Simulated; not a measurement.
`N[SiH](F)[SiH2]F` and `CO[SiH](N)F` differ in one atom or group.

PBE0-D4/def2-TZVP geometries, multiplicity 1. Each molecule was computed in one conformer, which needn't be the lowest.

```json
{"property": "LUMO energy (PBE/def2-TZVPP) / eV", "`N[SiH](F)[SiH2]F`": "-1.71"}
{"property": "HOMO energy (PBE0/def2-TZVPP) / eV", "`N[SiH](F)[SiH2]F`": "-8.12"}
{"property": "HOMO energy (ωB97M-V/def2-TZVPP) / eV", "`N[SiH](F)[SiH2]F`": "-10.26"}
{"property": "HOMO energy (B3LYP/def2-TZVPP) / eV", "`N[SiH](F)[SiH2]F`": "-7.90"}
{"property": "HOMO–LUMO gap (PBE0/def2-TZVPP) / eV", "`N[SiH](F)[SiH2]F`": "7.27"}
{"property": "HOMO–LUMO gap (PBE/def2-TZVPP) / eV", "`N[SiH](F)[SiH2]F`": "5.03"}
```

(1) Give the same properties after the change, and the shifts. (An estimate is asked.)

## Answers

(1) The calculation gave: 
```
                             property  `CO[SiH](N)F`  shift
    LUMO energy (PBE/def2-TZVPP) / eV           0.15   1.86
   HOMO energy (PBE0/def2-TZVPP) / eV          -7.92   0.20
HOMO energy (ωB97M-V/def2-TZVPP) / eV         -10.35  -0.09
  HOMO energy (B3LYP/def2-TZVPP) / eV          -7.65   0.25
 HOMO–LUMO gap (PBE0/def2-TZVPP) / eV           8.91   1.64
  HOMO–LUMO gap (PBE/def2-TZVPP) / eV           6.56   1.53
```

With PBE0 the HOMO rises by 0.20 eV and the LUMO rises by 1.85 eV, so the gap widens by about 1.65 eV. PBE moves the HOMO by 0.34 eV and ωB97M-V by -0.09 eV.

B3LYP here is the variant with VWN-RPA as its local correlation; programs differ in this.

Positive LUMOs are unbound, so they and the gaps depend on the basis.

Wall times of runs on species here (10 to 11 atoms): PBE0-D4/def2-TZVPP single point (2 runs), 1.5 to 3.5 s each; B97M-V/def2-TZVPP single point, 4.2 s; wB97M-V/def2-TZVPP single point (2 runs), 6 to 14 s each; PBE0-D4/def2-TZVP relaxation (2 runs), 30 to 38 s each; PBE0-D4/def2-TZVP vibrational analysis, 87 s. They ran on 4 threads of Arm Neoverse V1 (where recorded). Some hosts were shared, and the program was a development build.
